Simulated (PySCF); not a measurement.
C$_{4}$H$_{10}$O (SMILES CCCCO), singlet, at a GFN2-xTB geometry. Base run: CAMB3LYP/def2-SV(P) run with PySCF.

The PySCF input:
```python
from pyscf import gto, scf, dft

mol = gto.Mole()
mol.atom = '''
    C    -2.509527   -0.112710    0.133814
    C    -1.182413   -0.055656   -0.612560
    C     0.000062    0.001321    0.349161
    C     1.334924    0.058770   -0.385253
    O     2.370656    0.109114    0.573171
    H    -2.551461   -0.994627    0.768849
    H    -3.340932   -0.152860   -0.566055
    H    -2.630918    0.766607    0.762201
    H    -1.166251    0.825204   -1.258767
    H    -1.086781   -0.936324   -1.252118
    H    -0.078887    0.881797    0.988774
    H     0.000498   -0.877845    0.995415
    H     1.365873    0.949229   -1.031033
    H     1.446147   -0.830124   -1.024318
    H     3.219183    0.145687    0.120714
'''
mol.basis = 'def2-sv(p)'
mol.charge = 0
mol.spin = 0
mol.verbose = 4
mol.build()

mf = dft.RKS(mol)
mf.xc = 'camb3lyp'
mf.kernel()
mf.analyze()
```

Each row names what was changed in the base input (with any setting that the change needs).

| change | ΔE vs base (eV) | <S^2> | SCF cycles | outcome |
|---|---|---|---|---|
| base | 0.00 | 0.000 | 9 | converged |
| reference = unrestricted | 0.00 | 0.000 | 10 | converged |
| charge = 1; multiplicity = 2 | 10.39 | 0.755 | 16 | converged |
| charge = 0; multiplicity = 5; reference = restricted open-shell | - | - | 50 | not converged |
| charge = 0; multiplicity = 3; reference = restricted open-shell | 7.31 | 2.000 | 13 | converged |
| charge = 0; multiplicity = 3 | ? | ? | 14 | converged |
| charge = 1; multiplicity = 4 | ? | ? | 24 | converged |
| charge = 0; multiplicity = 5 | - | - | 50 | not converged |
| charge = 2; multiplicity = 1 | 28.41 | 0.000 | 17 | converged |
| charge = -1; multiplicity = 2 | 3.63 | 0.751 | 20 | converged |

Task: Fill in the missing entries.

Result: 
- charge = 0; multiplicity = 3, ΔE vs base (eV): 7.25
- charge = 0; multiplicity = 3, <S^2>: 2.004
- charge = 1; multiplicity = 4, ΔE vs base (eV): 19.43
- charge = 1; multiplicity = 4, <S^2>: 3.758

Open shells are given as the SCF converged; they aren't shown to be the lowest states, and a large step between rows can be another state.

All states are at the same geometry, so the differences are vertical. Another spin state of an ion may lie lower. Anions depend strongly on diffuse functions, and one that lies above the neutral species isn't bound at this level. A row whose <S^2> is well above S(S+1) is a mixture of spin states.
